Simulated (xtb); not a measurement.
C₆H₉O (SMILES O=C1CC[CH]CC1), doublet, at a GFN2-xTB geometry.

xtb was given this input:
```
$ xtb mol.xyz --gfn 2 --uhf 1 --alpb dmso --json

# file mol.xyz
16

O     -2.30991040     0.16261397     0.32350552
C     -1.11853851     0.07874331     0.15665256
C     -0.19376152     1.26653046     0.28011446
C      1.06928310     1.12646069    -0.57215067
C      1.78605069    -0.12573509    -0.25013838
C      1.01961696    -1.27351588     0.27959790
C     -0.43509445    -1.22226002    -0.19204248
H     -0.74557191     2.17538625     0.03401302
H      0.08950526     1.33091202     1.33516272
H      1.72187303     1.99176583    -0.42130000
H      0.77448763     1.14772450    -1.63394651
H      2.84732669    -0.20044721    -0.39877126
H      1.48075649    -2.21722578    -0.02723183
H      1.02631754    -1.27449828     1.38174174
H     -1.01805368    -2.05122986     0.21298471
H     -0.46269552    -1.30464002    -1.28289701
```

Q: Give the total energy at the level GFN2-xTB with ALPB(dmso) (xtb).

A: -21.4373 Eh

Q: What is the computed partial charges in atom order (GFN2-xTB with ALPB(dmso))?

A: O1 -0.41, C2 0.24, C3 -0.09, C4 -0.06, C5 -0.08, C6 -0.06, C7 -0.09, H8 0.06, H9 0.08, H10 0.06, H11 0.06, H12 0.03, H13 0.06, H14 0.06, H15 0.06, H16 0.08

Q: What is the computed dipole moment (GFN2-xTB with ALPB(dmso))?

A: 3.51 D
